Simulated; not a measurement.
Consider the cleavage of the Zn–B bond: `C[B](C)[ZnH]` + CH₃OH → `C[O][ZnH]` + `CBC`.

Computed with an electronic-structure code on PBE0-D4/def2-TZVP structures; ΔE is electronic, products minus reactants. CBS: MP2 limit from def2 TZ/QZ plus the TZ coupled-cluster correction, frozen cores. This one scheme is used for every species. Functionals use def2-TZVPP. B3LYP here is the variant with VWN-RPA as its local correlation; programs differ in this. Scalar relativity is left out up to krypton.

Q: Is it downhill or uphill in electronic energy at CCSD(T)/CBS, and by how much? (Estimate.)

A: the program gave: Downhill: ΔE = -0.78 eV.

Q: What do these levels give: CAM-B3LYP-D4, ωB97M-V, PBE, revPBE, PBE0, B3LYP, BHLYP, CAM-B3LYP, CCSD/def2-SVP, HF/def2-TZVPP, CCSD/def2-TZVPP, MP2/CBS(def2)? (Estimate.)

A: the program gave: CAM-B3LYP-D4 -0.83, ωB97M-V -0.74, PBE -0.68, revPBE -0.67, PBE0 -0.69, B3LYP -0.80, BHLYP -0.85, CAM-B3LYP -0.85, CCSD/def2-SVP -0.82, HF/def2-TZVPP -0.94, CCSD/def2-TZVPP -0.80, MP2/CBS(def2) -0.83 eV.

Largest T1 diagnostic among the species: 0.017.

Leaving LDA and LC-ωPBE aside and taking each functional with its dispersion term where it has one, the values, not all of them listed here, spread over 0.19 eV, from B2PLYP to revPBE-D4. In def2-TZVPP, CCSD(T) changes the Hartree–Fock value by +0.16 eV (the triples alone add +0.02 eV) and MP2 changes it by +0.11 eV.

Wall times of runs on species here (6 to 11 atoms): CCSD(T)/def2-SVP single point (2 runs), 0.55 to 2.5 s each on 2 threads; PBE0-D4/def2-TZVP vibrational analysis (4 runs), 29 s to 2.2 min each on 2 to 4 threads. The processor was AMD EPYC 7R13 (where recorded). Some hosts were shared with other jobs. The program was a development build.
